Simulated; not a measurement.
`[CH3][SnH]([CH3])[Cl]` + `OC(O)(O)S` → `COC(O)(O)S` + `[CH3][SnH2][Cl]`  (substitution at a C–Sn bond)

Computed with an electronic-structure code on PBE0-D4/def2-TZVP structures; ΔE is electronic, products minus reactants. CCSD(T)/CBS adds triple-zeta CCSD(T) − MP2 to the extrapolated MP2 energy (def2 sets, frozen cores). Functionals use def2-TZVPP. def2 core potentials past Kr. For Sn outer-core shells are correlated without core-valence functions, which leaves a few kJ/mol of doubt a bond. Each species was taken in one conformer, which may not be the lowest.

`[CH3][SnH]([CH3])[Cl]`:

Z-matrix (Å, degrees):
```
C
Sn 1 2.130
H 1 1.090 2 109.3
H 1 1.091 2 110.2 3 -120.2
H 1 1.089 2 109.5 3 119.6
C 2 2.130 1 114.2 3 54.5
Cl 2 2.351 1 105.2 3 -60.4
H 2 1.710 1 113.0 3 -174.6
H 6 1.091 2 110.2 1 66.1
H 6 1.090 2 109.3 1 -54.1
H 6 1.090 2 109.5 1 -173.7
```

`OC(O)(O)S`:

Z-matrix (Å, degrees):
```
C
O 1 1.392
O 1 1.374 2 113.3
O 1 1.375 2 107.3 3 -119.0
S 1 1.843 2 106.8 3 118.7
H 2 0.963 1 107.7 3 -57.6
H 3 0.966 1 106.5 2 -76.4
H 4 0.963 1 108.2 2 -51.9
H 5 1.342 1 95.0 2 -170.2
```

`COC(O)(O)S`:

Cartesian coordinates in Å:
```
C -0.624 0.249 -1.541
O -0.493 0.702 -0.198
C 0.238 -0.123 0.619
O -0.369 -1.356 0.849
O 1.457 -0.369 0.036
S 0.371 0.717 2.258
H 0.324 0.329 -2.075
H -1.364 0.901 -2.001
H -0.974 -0.785 -1.574
H -1.213 -1.189 1.284
H 1.935 -0.985 0.598
H 0.712 1.909 1.746
```

`[CH3][SnH2][Cl]`:

```xyz
8

C    -1.129    0.009    0.352
Sn    0.854    0.156   -0.404
Cl    2.062   -1.548    0.654
H    -1.111    0.130    1.434
H    -1.757    0.784   -0.089
H    -1.536   -0.971    0.105
H     0.975   -0.167   -2.074
H     1.642    1.607    0.022
```

```
             level  ΔE (kJ/mol)  difference from CCSD(T)/CBS
            B2PLYP         79.0                         -7.1
            revPBE         81.8                         -4.3
            r2SCAN         78.5                         -7.6
           r2SCANh         78.9                         -7.2
           r2SCAN0         79.4                         -6.7
  CCSD(T)/def2-SVP         61.0                        -25.1
    MP2/def2-TZVPP         89.0                          2.9
SCS-MP2/def2-TZVPP         82.0                         -4.1
CCSD(T)/def2-TZVPP         80.3                         -5.8
     MP2/CBS(def2)         94.9                          8.8
       CCSD(T)/CBS         86.1                            0
```

Largest T1 diagnostic among the species: 0.012.

In def2-TZVPP, CCSD(T) changes the Hartree–Fock value by +12.1 kJ/mol (the triples alone add +0.6 kJ/mol) and MP2 changes it by +20.9 kJ/mol. Leaving LDA and LC-ωPBE aside and taking each functional with its dispersion term where it has one, the values, not all of them listed here, spread over 12.7 kJ/mol, from B97M-V to PBE-QIDH. LDA lies −7.8 kJ/mol from PBE without D4.

CCSD(T)/CBS has its own doubt, a few kJ/mol and more with outer-core shells, so smaller differences from it don't rank the levels.

Wall times of runs on species here (8 to 12 atoms): LC-wPBE/def2-TZVPP single point (3 runs), 1.9 to 8 s each on 4 threads; PBE0-D4/def2-TZVPP single point (4 runs), 2.1 to 4.8 s each on 2 to 4 threads; CCSD(T)/def2-SVP single point (4 runs), 3.4 to 9 s each on 2 to 4 threads; PBE0-D4/def2-TZVP relaxation (4 runs), 13 to 46 s each on 2 to 4 threads; PBE0-D4/def2-TZVP vibrational analysis (4 runs), 74 s to 5.1 min each on 2 to 4 threads; CCSD(T)/def2-TZVPP single point (4 runs), 31 s to 4 min each on 2 to 4 threads. They ran on various AMD EPYC, Arm Neoverse and Intel Xeon processors (where recorded). Some hosts were shared, and the program was a development build.
